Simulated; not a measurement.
Total energies of C₂H₃BrFN (`N=C(Br)CF`).

```xyz
8

N    -0.9447   -0.1728    1.2472
C    -0.0071    0.1475    0.4934
Br    1.5503    1.1381    1.0448
C     0.0299   -0.2745   -0.9470
F     0.4316    0.7453   -1.7664
H    -0.8187    0.1177    2.2133
H     0.7335   -1.1067   -1.0551
H    -0.9748   -0.5946   -1.2304
```

Total charge 0; spin multiplicity 1. Correlated methods include outer-core shells of Br, which these sets cover unevenly. Scalar relativity is left out up to krypton. The structure was optimised at the PBE0-D4/def2-TZVP level. It is one conformer, not always the lowest. Basis def2-TZVPP, the Gaussian-basis code of the program.

RPA on PBE orbitals: Hartree–Fock energy of these orbitals -2803.79437 Eh, correlation -1.61213 Eh (frozen core).

| functional | energy without D4 (Eh) | D4 term (kJ/mol) |
| --- | --- | --- |
| revPBE | -2806.55414 | -53.6 |
| BLYP | -2806.81822 | -37.3 |

Problem. Give the same for LDA (SPW92), PBE, r2SCAN, B97M-V, PBE0, B3LYP, r2SCANh, r2SCAN0, HSE06 (plane-wave form), BHLYP, CAM-B3LYP, LC-ωPBE, ωB97X-V, ωB97M-V, B2PLYP, PBE-QIDH. (An estimate is asked.)

Solution. The calculation gave: 
```csv
functional,energy without D4 (Eh),D4 term (kJ/mol)
LDA (SPW92),-2801.49590,–
PBE,-2806.20301,-16.6
r2SCAN,-2806.71324,-3.9
B97M-V,-2806.33791,–
PBE0,-2806.29477,-13.9
B3LYP,-2806.87425,-26.9
r2SCANh,-2806.69851,-4.1
r2SCAN0,-2806.67791,-4.6
HSE06 (plane-wave form),-2806.28840,-12.9
BHLYP,-2806.71409,-19.9
CAM-B3LYP,-2806.87985,-14.0
LC-ωPBE,-2806.34193,–
ωB97X-V,-2806.53312,–
ωB97M-V,-2806.62545,–
B2PLYP,-2806.29766,–
PBE-QIDH,-2805.95054,–
```

B3LYP takes the VWN-RPA correlation (the form of Gaussian; ORCA's B3LYP/G). HSE06 is the plane-wave form, built on full-range PBE exchange. The double hybrids freeze the cores in their second-order part.

LC-ωPBE has ω = 0.4 bohr⁻¹.

Wall times of runs on this molecule (8 atoms): LC-wPBE/def2-TZVPP single point, 1.6 s; PBE0-D4/def2-TZVPP single point, 1.9 s; wB97X-V/def2-TZVPP single point, 4 s; wB97M-V/def2-TZVPP single point, 6.5 s; PBE0-D4/def2-TZVP relaxation, 24 s; PBE0-D4/def2-TZVP vibrational analysis, 79 s. They ran on 4 threads of AMD EPYC 7R13. The hosts were shared, so the times are rough. The program was a development build.
